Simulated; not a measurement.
Values are calculated unless marked as measured or tabulated.
Species: Cm2+. Configuration: [Rn] 5f8. Level of theory: Dirac Kohn-Sham, BLYP, spin-unpolarised, spherical densities, finite nucleus; open shells fill j = l - 1/2 first; Fermi nuclear charge, rms radius 5.8153 fm (a radial shooting solver on a logarithmic mesh with Libxc functionals).

Unscreened Slater integrals over Kohn-Sham orbitals (cm^-1). Large and small components are both included.

integral          value
F0(5f7/2,5f7/2)  154310
F2(5f7/2,5f7/2)   74637
F4(5f7/2,5f7/2)   48093
F6(5f7/2,5f7/2)   35086
F0(5f7/2,5f5/2)  156980
F2(5f7/2,5f5/2)   76078
F4(5f7/2,5f5/2)   49076
G2(5f7/2,5f5/2)   75974
G4(5f7/2,5f5/2)   49024
G6(5f7/2,5f5/2)   35788
F0(5f7/2,6p3/2)  124170
F2(5f7/2,6p3/2)   54556
G2(5f7/2,6p3/2)   37228
G4(5f7/2,6p3/2)   27034
F0(5f7/2,6p1/2)  138220
G4(5f7/2,6p1/2)   35708
F0(5f5/2,5f5/2)  159770
F2(5f5/2,5f5/2)   77658
F4(5f5/2,5f5/2)   50169
F0(5f5/2,6p3/2)  125450
F2(5f5/2,6p3/2)   54235
G2(5f5/2,6p3/2)   35823
G4(5f5/2,6p3/2)   26200
F0(5f5/2,6p1/2)  139990
G2(5f5/2,6p1/2)   49103
F0(6p3/2,6p3/2)  110910
F2(6p3/2,6p3/2)   60452
F0(6p3/2,6p1/2)  118900
G2(6p3/2,6p1/2)   60191
F0(6p1/2,6p1/2)  129760

Cost: the run behind this took 0.17 s on one thread (processor not recorded).
